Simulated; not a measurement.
`CC(O)(F)[SiH2]F` and `CC(O)(F)F` differ in one atom or group.

PBE0-D4/def2-TZVP geometries, multiplicity 1. Each molecule was computed in one conformer, which needn't be the lowest.

```csv
property,`CC(O)(F)[SiH2]F`
LUMO energy (B3LYP/def2-TZVPP) / eV,-0.13
HOMO energy (ωB97M-V/def2-TZVPP) / eV,-10.83
HOMO energy (PBE0/def2-TZVPP) / eV,-8.54
HOMO–LUMO gap (PBE0/def2-TZVPP) / eV,8.66
size of the dipole moment (B3LYP/def2-TZVPP) / D,1.80
HOMO energy (B3LYP/def2-TZVPP) / eV,-8.35
```

Q: Give the same properties after the change, and the shifts. (Estimate.)

A: Computed: 
```json
{"property": "LUMO energy (B3LYP/def2-TZVPP) / eV", "`CC(O)(F)F`": "0.72", "shift": "0.85"}
{"property": "HOMO energy (ωB97M-V/def2-TZVPP) / eV", "`CC(O)(F)F`": "-12.29", "shift": "-1.46"}
{"property": "HOMO energy (PBE0/def2-TZVPP) / eV", "`CC(O)(F)F`": "-9.77", "shift": "-1.23"}
{"property": "HOMO–LUMO gap (PBE0/def2-TZVPP) / eV", "`CC(O)(F)F`": "10.91", "shift": "2.25"}
{"property": "size of the dipole moment (B3LYP/def2-TZVPP) / D", "`CC(O)(F)F`": "0.84", "shift": "-0.96"}
{"property": "HOMO energy (B3LYP/def2-TZVPP) / eV", "`CC(O)(F)F`": "-9.49", "shift": "-1.14"}
```

With PBE0 the HOMO falls by 1.23 eV and the LUMO rises by 1.01 eV, so the gap widens by about 2.24 eV. PBE moves the HOMO by -0.80 eV and ωB97M-V by -1.46 eV. Dipoles are sizes alone; their direction can turn.

B3LYP here is the variant with VWN-RPA as its local correlation; programs differ in this.

Positive LUMOs are unbound, so they and the gaps depend on the basis.

Wall times of runs on species here (9 to 12 atoms): PBE0-D4/def2-TZVPP single point (2 runs), 3.1 to 3.9 s each on 2 to 4 threads; B97M-V/def2-TZVPP single point, 12 s on 2 threads; wB97M-V/def2-TZVPP single point (2 runs), 14 to 15 s each on 2 to 4 threads; PBE0-D4/def2-TZVP relaxation (2 runs), 29 to 33 s each on 2 to 4 threads; PBE0-D4/def2-TZVP vibrational analysis, 2.6 min on 2 threads. They ran on Arm Neoverse V1 or Arm Neoverse V2. The hosts were shared, and the program was a development build.
